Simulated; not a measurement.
Starting geometry of a relaxation: SiCBr4, start arrangement: direct bond, ends eclipsed.

```xyz
6

Si     0.0000     0.0000    -0.8767
C      0.0000     0.0000     0.9933
Br     2.0005     0.0000    -2.0317
Br    -2.0005     0.0000    -2.0317
Br     1.6974     0.0000     1.9733
Br    -1.6974     0.0000     1.9733
```
Charge 0, spin multiplicity 1.

Level of theory: PBE-D3(BJ)/def2-TZVP, restricted.

After 5 energy evaluations the energy has fallen by 13.1 kcal/mol and the network of the start is kept, and the end is planar, 5 bonds (4 Br with 1 neighbour, 1 C with 3 neighbours, 1 Si with 3 neighbours). The end point (C2v): first-order saddle, 68i cm⁻¹. The lowest imaginary mode moves mainly Si1. The symmetry of the start probably held the run here.
Followed downhill from there, the structure relaxes by a further 0.23 kcal/mol and now the bonds are those of the previous point: three-dimensional, 5 bonds (4 Br with 1 neighbour, 1 C with 3 neighbours, 1 Si with 3 neighbours) (now against before: another conformation, Br–C–Si–Br torsions 26/172° against 0/180°). The end point (Cs): minimum.

Final geometry:
```xyz
6

Si     0.0000    -0.2797    -0.8047
C      0.0000     0.0719     0.9124
Br     1.8438     0.0505    -1.9608
Br    -1.8438     0.0505    -1.9608
Br     1.6089     0.0190     1.9069
Br    -1.6089     0.0190     1.9069
```

Bonds are judged by distance (1.2 times the sum of covalent radii, 1.32 for bridging hydrogen, 1.5 where pieces are held stiffly; atoms across a flat four-ring of two O, N, S or halogen bridges, and doubly bridged s-block atoms, are not joined).
